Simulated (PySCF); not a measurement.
Isomers of C7H13NOSi, one GFN2-xTB conformer each. Single-point energies are computed at PBE0/pcSseg-1 (PySCF, gas phase, no added dispersion term), electronic only.

```csv
SMILES,GFN2-xTB relative energy (kcal/mol)
O=C1CCCN1C1C[SiH2]C1,5.6
C=NC(=C)O[SiH2]C1CCC1,23.0
C/C(C#N)=C\[Si@@H](O)C(C)C,27.7
C#C[Si@H](NC(C)C)OC=C,33.9
CC#C[Si@H](O)N1CCCC1,0.0
```

Conformers: `[O:1]=[C:2]1[CH2:3][CH2:4][CH2:5][N:6]1[CH:7]1[CH2:8][SiH2:9][CH2:10]1` with C5–N6–C7–C8 49°, O1–C2–C3–C4 -164°, C2–C3–C4–C5 -27°, C3–C4–C5–N6 28°, C4–C5–N6–C7 162°; `[CH2:1]=[N:2][C:3](=[CH2:4])[O:5][SiH2:6][CH:7]1[CH2:8][CH2:9][CH2:10]1` with C1–N2–C3–C4 179°, N2–C3–O5–Si6 -168°, C3–O5–Si6–C7 -60°, O5–Si6–C7–C8 104°, Si6–C7–C8–C9 105°, C7–C8–C9–C10 12°, C8–C9–C10–C7 -12°, Si6–C7–C10–C9 -107°; `[CH3:1]/[C:2]([C:3]#[N:4])=[CH:5]\[Si@@H:6]([OH:7])[CH:8]([CH3:9])[CH3:10]` with C2–C5–Si6–O7 -33°, C5–Si6–O7–H -179°, C5–Si6–C8–C9 59°; `[CH:1]#[C:2][Si@H:3]([NH:4][CH:5]([CH3:6])[CH3:7])[O:8][CH:9]=[CH2:10]` with C2–Si3–N4–C5 55°, Si3–N4–C5–C6 -147°, C2–Si3–O8–C9 180°, Si3–O8–C9–C10 180°; `[CH3:1][C:2]#[C:3][Si@H:4]([OH:5])[N:6]1[CH2:7][CH2:8][CH2:9][CH2:10]1` with C3–Si4–O5–H -62°, C3–Si4–N6–C7 -53°, Si4–N6–C7–C8 -101°, N6–C7–C8–C9 -24°, C7–C8–C9–C10 0°, C8–C9–C10–N6 24°.

Question: What does PBE0/pcSseg-1 give for the same structures?

Answer: 
```
                    SMILES  PBE0/pcSseg-1 E (Eh)  PBE0/pcSseg-1 (kcal/mol)  GFN2-xTB (kcal/mol)  point group
C/C(C#N)=C\[Si@@H](O)C(C)C            -693.40107                       0.0                 27.7           C1
      CC#C[Si@H](O)N1CCCC1            -693.39639                       2.9                  0.0           C1
      O=C1CCCN1C1C[SiH2]C1            -693.39044                       6.7                  5.6           C1
     C#C[Si@H](NC(C)C)OC=C            -693.35149                      31.1                 33.9           C1
     C=NC(=C)O[SiH2]C1CCC1            -693.33694                      40.2                 23.0           C1
```

GFN2-xTB puts CC#C[Si@H](O)N1CCCC1 lowest instead; measured from each level's own lowest isomer, the values differ by up to 27.7 kcal/mol (C/C(C#N)=C\[Si@@H](O)C(C)C: 27.7 against 0.0). As drawn, the lowest has a C≡N group and an O–H bond, which the highest lacks; the highest has a four-membered ring and a C=N bond, which the lowest lacks.

Question: Which frontier levels, dipoles and rotational constants go with these structures?

Answer: 
| SMILES | HOMO (eV, PBE0/pcSseg-1) | LUMO (eV) | dipole (D) | A, B, C (MHz) |
| --- | --- | --- | --- | --- |
| C/C(C#N)=C\[Si@@H](O)C(C)C | -7.75 | -1.60 | 5.47 | 1603, 664.8, 595.5 |
| CC#C[Si@H](O)N1CCCC1 | -6.45 | 0.26 | 2.12 | 1872, 657.5, 523.5 |
| O=C1CCCN1C1C[SiH2]C1 | -6.84 | 0.23 | 3.90 | 2479, 684.9, 605.6 |
| C#C[Si@H](NC(C)C)OC=C | -6.83 | -0.09 | 2.02 | 1406, 663.5, 520.4 |
| C=NC(=C)O[SiH2]C1CCC1 | -6.81 | -1.12 | 1.89 | 3047, 544.6, 489.1 |

Run times: 5 timed runs behind this (PBE0/pcSseg-1 NMR shielding; inputs of 23 atoms) took 54 s to 2.1 min of wall time each (median 87 s), on one thread of Arm Neoverse N1 or Arm Neoverse V1 (where recorded). Some hosts were shared with other jobs, which can slow a run.
